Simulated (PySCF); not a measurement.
LaO (SMILES [O]=[La]), doublet, at a GFN2-xTB geometry (such geometries of metal compounds can be far from the true shape) (core potentials on La); CASSCF(9,8)/def2-SVP (PySCF).

Starting point, a job that works:

The PySCF input:
```python
from pyscf import gto, scf, mcscf
import numpy

mol = gto.M(
    atom='''
La   -0.000000   -0.000000   -0.248839
O     0.000000    0.000000    1.772980
''',
    basis='def2-svp',
    ecp={'La': 'def2-svp'},
    charge=0,
    spin=1,
    verbose=4,
)

mf = scf.ROHF(mol)
mf.kernel()
mc = mcscf.CASSCF(mf, 8, 9)
mc.fix_spin_(ss=0.75)
mc.kernel()
occ = numpy.linalg.eigvalsh(mc.fcisolver.make_rdm1(mc.ci, mc.ncas, mc.nelecas))[::-1]
ss = mc.fcisolver.spin_square(mc.ci, mc.ncas, mc.nelecas)[0]
print('natural occupations', occ.round(4), ' <S^2>', round(ss, 4))
```

It converges to -106.06665 Eh.

Edit:
```diff
 mf.kernel()
-mc = mcscf.CASSCF(mf, 8, 9)
+mc = mcscf.CASSCF(mf, 9, 8)
 mc.fix_spin_(ss=0.75)
```

Question: Predict the outcome of the edited job.

Answer: The numbers of orbitals and electrons are swapped; PySCF takes orbitals first. The run stops with an error: `AssertionError`.

Edit:
```diff
 mf.kernel()
-mc = mcscf.CASSCF(mf, 8, 9)
+mc = mcscf.CASSCF(mf, 47, 9)
 mc.fix_spin_(ss=0.75)
```

Question: Predict the outcome of the edited job.

Answer: The active space reaches past the basis. The run stops with an error: `AssertionError`.
